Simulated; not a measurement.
CH$_{2}$FGaS. Total charge 0; spin multiplicity 1. The bonds changed during the relaxation, so this is another structure than the one it started from.

Cartesian coordinates in Å:
```
F -1.507 0.664 1.085
Ga -1.735 -1.119 1.387
C 0.822 0.234 -0.635
S 0.688 -1.349 -0.420
H 1.611 0.650 -1.259
H 0.120 0.920 -0.157
```

Question: What are the harmonic wavenumbers in cm⁻¹ at PBE0-D4/def2-TZVP (finite differences of forces, unscaled)? (Estimate.)

Answer: Computed: 59, 105, 149, 213, 311, 554, 1012, 1076, 1109, 1463, 3075, 3186.

Question: Is this a minimum?

Answer: Yes, all 12 modes are real.

Question: Give the ideal-gas thermochemistry at 298.15 K and 1 bar (rigid rotor, harmonic oscillator; point group Cs, symmetry number 1).

Answer: Zero-point energy 73.6 kJ/mol; H(298) − E = 92.5 kJ/mol; entropy 345.8 J/(mol·K), of which translation 170.0, rotation 114.4, vibration 61.4; G(298) − E = -10.6 kJ/mol. Modes under 100 cm⁻¹ are hindered rotations or soft bends, so the harmonic entropy is rough.

Wall-clock times of runs on this molecule (6 atoms): PBE0-D4/def2-TZVP relaxation, 41 s; PBE0-D4/def2-TZVP vibrational analysis, 1.8 min. They ran on 2 threads of Arm Neoverse V1. The hosts were shared, so the times are rough. The program was a development build.
